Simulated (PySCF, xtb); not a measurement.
Ga(H)(Cl)2(OH2) (Cl2GaH3O), SMILES O.[Cl][GaH][Cl] (of its parts, which are bonded in the computed structure), neutral, multiplicity 1.

GFN2-xTB run with xtb 6.7.1 at its own geometry gives an orbital gap of 6.27 eV and a dipole moment of 5.15 D.

Coordinates come from a B3LYP-D3(BJ)/def2-SVP optimisation. The structure was generated by enumeration; whether it is a known compound was not checked.

### Question
What does M06-2X/def2-TZVP in PySCF give? (The exact figures need the calculation; the answer reports its results.)

### Answer
gap 10.22 eV (levels -10.00 and 0.22 eV), dipole 3.42 D.
